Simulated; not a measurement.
Reactions of C₃H₇B (`BC(=C)C`).

Calculated with an electronic-structure code (gas phase, PBE0-D4/def2-TZVP geometries, no zero-point term in ΔE). CCSD(T)/CBS adds triple-zeta CCSD(T) − MP2 to the extrapolated MP2 energy (def2 sets, frozen cores). This one scheme is used for every species, atoms too. DFT in def2-TZVPP. Open shells (•) are unrestricted, without spin–orbit coupling. Spin–orbit coupling would lower the free atoms: a little for B, C. def2 core potentials past Kr. For Ge, In, Sb, Sn outer-core shells are correlated without core-valence functions, so the limit isn't a true one: a few kJ/mol of doubt a bond, and 10 to 20 or more in all where bonds break to atoms. Scalar relativity is left out up to krypton. Each species was taken in one conformer, which may not be the lowest.

| reaction | CCSD(T)/CBS(def2) (kJ/mol) |
| --- | --- |
| `BC(=C)C` + `C[SiH](O)F` → `BO[SiH](C)F` + `C=CC` | -115 |
| `BC(=C)C` + `C=C(O)[SiH3]` → `BOC(=C)[SiH3]` + `C=CC` | -122 |
| `BC(=C)C` + `[NH2][InH][OH]` → `[CH3][In]([NH2])[OH]` + `BC=C` | -23 |
| `BC(=C)C` + `[CH3][GeH]([NH2])[F]` → `B[NH][GeH]([CH3])[F]` + `C=CC` | ? |
| `BC(=C)C` + `[OH][Sn]([F])([F])[F]` → `C[O][Sn]([F])([F])[F]` + `BC=C` | 66 |
| `BC(=C)C` + `[SiH3][SbH2]` → `[BH2][SbH][SiH3]` + `C=CC` | 1 |
| `BC(=C)C` → `BC=C` + `[CH2]` (triplet) | 443 |
| `BC(=C)C` + `C[SiH](N)O` → `B[Si](C)(N)O` + `C=CC` | 51 |
| `BC(=C)C` → B• + 3 C• + 7 H• | ? |
| `BC(=C)C` + H₂S → `BC(=C)S` + CH₄ | ? |

Task: Fill in the missing values. (Estimate.)

Result: The calculation gave: `BC(=C)C` + `[CH3][GeH]([NH2])[F]` → `B[NH][GeH]([CH3])[F]` + `C=CC`: -119.0 kJ/mol; `BC(=C)C` → B• + 3 C• + 7 H•: +4320.2 kJ/mol; `BC(=C)C` + H₂S → `BC(=C)S` + CH₄: -5.9 kJ/mol.

Largest T1 diagnostic: 0.016, for `[NH2][InH][OH]`.

Wall-clock times of runs on species here (3 to 13 atoms): PBE0-D4/def2-TZVPP single point (21 runs), 0.25 to 4.1 s each; PBE0-D4/def2-TZVP vibrational analysis (19 runs), 1.7 s to 4.8 min each. They ran on 2 to 4 threads of various AMD EPYC and Arm Neoverse processors (where recorded). Some hosts were shared, so the times are rough. The program was a development build.
